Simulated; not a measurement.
The same ligand exchange along the group F, Cl, Br.

Gas-phase electronic energies from the program, PBE0-D4/def2-TZVP geometries. CCSD(T)/CBS adds triple-zeta CCSD(T) − MP2 to the extrapolated MP2 energy (def2 sets, frozen cores). This one scheme is used for every species. DFT in def2-TZVPP. B3LYP here is the variant with VWN-RPA as its local correlation; programs differ in this. For Br outer-core shells are correlated without core-valence functions, which leaves a few kJ/mol of doubt a bond. Scalar relativity is left out up to krypton. Each species was taken in one conformer, which may not be the lowest.

```
                        reaction  ωB97X-V (eV)  ωB97M-V (eV)  B3LYP-D4 (eV)
   `NCBF` + H–F → `FBF` + CH₃NH₂         -1.62         -1.62          -1.65
`NCBCl` + HCl → `ClBCl` + CH₃NH₂         -0.83         -0.82          -0.84
`NCBBr` + HBr → `BrBBr` + CH₃NH₂         -0.68         -0.68          -0.70
```

(1) Give the CCSD(T)/CBS values in the same order. (An estimate is asked.)

Largest T1 diagnostic: 0.013, for `FBF`.

Answers

(1) The calculation gave: -1.58, -0.83, -0.73 eV.

Wall-clock times of runs on species here (2 to 9 atoms): PBE0-D4/def2-TZVPP single point (10 runs), 0.15 to 2.6 s each; PBE0-D4/def2-TZVP vibrational analysis (9 runs), 1.2 s to 1.7 min each. They ran on 2 to 4 threads of various AMD EPYC and Arm Neoverse processors (where recorded). Some hosts were shared, and the program was a development build.
